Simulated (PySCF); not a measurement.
**Computed structure and properties of [La(py)]3+**

System: [La(py)]3+ (singlet); start: displaced along the imaginary mode (Cs). Method: PySCF 2.14.0, RKS PBE0, La lcecp-1-SVP with ECP46, N def2-SVP, C def2-SVP, H def2-SVP; non-relativistic Hamiltonian with scalar-relativistic core potentials where named; density fitting; no spin-orbit coupling.

Input of the relaxation:

```python
mol = gto.M(atom='''
La    -0.03116     0.00000    -1.32265
N      0.18461    -0.00000     0.94864
C      1.30979    -0.00000     1.73979
C     -1.06662    -0.00000     1.53220
C      1.20439    -0.00000     3.12407
C     -1.23160    -0.00000     2.90916
C     -0.07384    -0.00000     3.72007
H      2.29572    -0.00000     1.25204
H     -1.96458    -0.00000     0.87742
H      2.11939    -0.00000     3.73434
H     -2.24058    -0.00000     3.34614
H     -0.17203    -0.00000     4.81750''',
    basis={'La': 'lcecp-1-SVP', 'N': 'def2-SVP', 'C': 'def2-SVP', 'H': 'def2-SVP'},
    ecp={'La': 'lcecp-1-SVP'},
    charge=3, spin=0)
mf = dft.RKS(mol, xc='PBE0')
mf.grids.atom_grid = (50, 194)  # f atoms: unpruned, at least (60, 302)
mf = mf.density_fit()  # fitting sets: La AutoAux, N def2-universal-JKFIT, C def2-universal-JKFIT, H def2-universal-JKFIT
mf.conv_tol = 1e-08; mf.max_cycle = 55
mf.kernel(dm0)  # dm0: converged density of the start geometry
# quasi-Newton relaxation in Cartesian coordinates to a largest gradient under 0.00045 Eh/bohr, steps kept in the point group
```

Run from Python with OMP_NUM_THREADS=4; the lines above give its settings. Where DIIS fails, smearing, a level shift and second-order steps follow.
It took 75 s on 4 threads of Intel(R) Xeon(R) Processor @ 2.70GHz, on a shared host, from the converged density of the start.

Course of the relaxation:

```csv
step,energy above end (eV),largest force component within the symmetry (eV/Å)
0,0.0477,0.258
1,0.0397,0.162
2,0.0383,0.126
3,0.0324,0.139
4,0.0264,0.243
5,0.0160,0.471
6,0.0089,0.371
7,0.0004,0.113
8,0.0001,0.050
9,0.0000,0.008
```

Relaxed geometry (Cs):

```xyz
12

La   -0.3315    0.0000   -1.2415
N     0.2616    0.0000    0.9557
C     1.3583    0.0000    1.7646
C    -0.9905    0.0000    1.5062
C     1.2061    0.0000    3.1445
C    -1.2150    0.0000    2.8683
C    -0.0812    0.0000    3.7038
H     2.3498    0.0000    1.2980
H    -1.8816    0.0000    0.8298
H     2.0987    0.0000    3.7805
H    -2.2319    0.0000    3.2747
H    -0.2093    0.0000    4.7940
```

| contact | Å |
| --- | --- |
| La1–N2 (py) | 2.276 |

On the finer grid (75, 302):

| Quantity | Value |
| --- | --- |
| HOMO | -20.67 eV |
| LUMO | -17.30 eV |
| Dipole about the centre of mass | 0.90 D |
| Set of Mulliken populations of La1 outside the core potential | s 2.05, p 6.03, d 0.65, f 0.04 |
| D3(BJ) dispersion energy (not in the energies) | -0.323 eV |

```tsv
atom	Mulliken (e)	Löwdin (e)	spin (e)
La1	2.23	2.08	0.00
N2	-0.45	-0.10	0.00
C3	0.18	0.13	0.00
C4	0.07	0.05	0.00
C5	0.00	0.08	0.00
C6	0.04	0.08	0.00
C7	0.12	0.17	0.00
H8	0.16	0.09	0.00
H9	0.11	0.09	0.00
H10	0.18	0.11	0.00
H11	0.17	0.11	0.00
H12	0.18	0.11	0.00
```

The large-core potential holds the 4f shell empty.

On the grid (50, 194), as all that follows. Harmonic modes: a minimum; lowest 88 cm⁻¹ (negative: unstable), highest 3226 cm⁻¹, zero-point energy 2.422 eV.

Taking off one py (charge 0, singlet; the rest: singlet) in vacuum, both parts rigid, costs 7.59 eV; the small basis without counterpoise inflates it. Parting with an electron moved from the ligand to the metal can be far cheaper, even downhill.

Rigid scan of py along the line from its metal, all other atoms held (where the atom bridges, its other bond changes as well):

```tsv
distance to N2 (Å)	energy (eV)
1.98	0.957
2.08	0.370
2.18	0.081
2.28	0.000
2.38	0.063
2.48	0.222
2.68	0.694
```

One start shape was tried, so this needn't be the lowest isomer.
